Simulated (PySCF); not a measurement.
**Removing an electron from `CCN[C@@H](C)CF`**

C₅H₁₂FN.
SMILES with atom numbers: `[CH3:1][CH2:2][NH:3][C@@H:4]([CH3:5])[CH2:6][F:7]` (hydrogens: H8, H9, H10 on C1; H11, H12 on C2; H13 on N3; H14 on C4; H15, H16, H17 on C5; H18, H19 on C6)

Cartesian coordinates in Å at the PBE0-D3(BJ)/def2-SVP level; atoms count from 1:
```
atom  x, y, z in Å
C1     2.743    0.314    0.810
C2     1.526    0.488   -0.079
N3     0.318    0.100    0.616
C4    -0.923    0.273   -0.110
C5    -1.170   -0.727   -1.235
C6    -2.051    0.255    0.909
F7    -3.260    0.489    0.300
H8     2.893   -0.745    1.076
H9     3.657    0.659    0.304
H10    2.621    0.881    1.744
H11    1.425    1.550   -0.362
H12    1.687   -0.064   -1.030
H13    0.399   -0.864    0.938
H14   -0.906    1.290   -0.542
H15   -1.146   -1.759   -0.844
H16   -0.409   -0.644   -2.024
H17   -2.157   -0.563   -1.690
H18   -2.100   -0.729    1.411
H19   -1.872    1.027    1.674
```

Level: PBE0/def2-SVPD (PySCF). Frontier orbitals with their largest atomic shares (Löwdin; up to four atoms above 4 %):

| orbital | ε (eV) | main atoms |
| --- | --- | --- |
| HOMO−3 | -9.82 | C1 22 %, C2 21 %, H11 12 %, H8 11 % |
| HOMO−2 | -9.35 | F7 27 %, C6 22 %, H19 13 %, C4 11 % |
| HOMO−1 | -9.18 | C4 20 %, F7 20 %, C6 18 %, H18 9 % |
| HOMO | -6.63 | ? |
| LUMO | 0.66 | C1 13 %, C2 12 %, C5 11 %, H13 9 % |
| LUMO+1 | 1.19 | C1 20 %, C5 10 %, H9 9 %, C6 8 % |
| LUMO+2 | 1.21 | H13 16 %, H11 14 %, H14 14 %, H18 9 % |

Question: What vertical ionisation energy does ΔSCF give, and how far is −ε(HOMO) from it?

Answer: ΔSCF: 8.67 eV (837 kJ/mol; threshold wavelength 143 nm); ⟨S²⟩ of the doublet left behind is 0.755, against 0.75 for a pure doublet. −ε(HOMO) is 6.63 eV, 2.04 eV below it. In exact Kohn–Sham theory the two would be equal; PBE0 (global hybrid, 25 % exact exchange) falls short of its own ΔSCF value by 24 %. Holes in the HOMO−1 and HOMO−2 were tried too where these lie within 1.2 eV of the HOMO; the lowest converged state counts.

Question: On which atoms does the HOMO lie?

Answer: N3 (secondary amine nitrogen) 57 %, C2 (sp3 carbon bound to nitrogen) 11 %, C4 (sp3 carbon bound to nitrogen) 7 %, C5 (methyl carbon) 6 %, so more than half of it is on one atom. The HOMO−1 lies 2.55 eV lower.

Question: With α = 73.6 au, estimate the like-pair dispersion coefficient by London's formula C6 = (3/4)α²I.

Answer: I = 0.3186 Eh, so C6 ≈ 1300 au, a rough estimate.

Question: What kinetic energy would electrons from this vertical process carry with He I light (21.218 eV)?

Answer: 21.22 − 8.67 = 12.55 eV.

Isolated species at its PBE0-D3(BJ)/def2-SVP geometry (one conformer only).

These values come from a run that also computed excited states and ΔSCF ions. On one thread of an Arm Neoverse V1, shared host, this took 91 s of wall time and 1.3 GiB of memory at its peak.
